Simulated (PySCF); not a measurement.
A species of formula C8H6O has this rotational fingerprint, computed with CAM-B3LYP/def2-SVPD in PySCF (dipole) on a GFN2-xTB geometry, gas phase:

- Rotational constants: A = 3967, B = 1680, C = 1180 MHz
- Dipole components: |μa| = 0.21 D, |μb| = 0.73 D, |μc| = 0.00 D
- Inertial defect: 0.00 u·Å²
- κ: -0.64

Question: Which structure is it? (One computed conformer of each.)
A. `[CH:1]#[C:2][C:3](=[CH2:4])[c:5]1[cH:6][cH:7][cH:8][o:9]1` with C2–C3–C5–C6 0°
B. `[O:1]=[CH:2][c:3]1[cH:4][cH:5][c:6]2[c:7]([cH:8]1)[CH2:9]2` with O1–C2–C3–C4 0°
C. `C1=CC=C2OC=CC2=C1` (benzofuran)

Answer: C. It is c1ccc2occc2c1, an asymmetric top, point group Cs. The candidates at the same level (rigid rotor, commonest isotopes):

```
          SMILES  A (MHz)  B (MHz)  C (MHz)  μa (D)  μb (D)  μc (D)  Δ (u·Å²)  point group           rotor
 C#CC(=C)c1ccco1     3640     1265    938.6    0.47    0.54    0.00      0.00           Cs  asymmetric top
   c1ccc2occc2c1     3967     1680     1180    0.21    0.73    0.00      0.00           Cs  asymmetric top
O=Cc1ccc2c(c1)C2     4881     1163    944.8    3.65    0.97    0.00     -3.33           Cs  asymmetric top
```

`O=Cc1ccc2c(c1)C2` has B 31 % too low; `C#CC(=C)c1ccco1` has B 25 % too low. In the right answer the mirror of this Cs structure is the ab plane, so μc vanishes by symmetry. No structure here is proved a minimum.

Timing: 3 timed runs behind this (TDDFT CAM-B3LYP/def2-SVPD; inputs of 15 atoms) needed 57 to 63 s of wall time each, on one thread (processor not recorded).
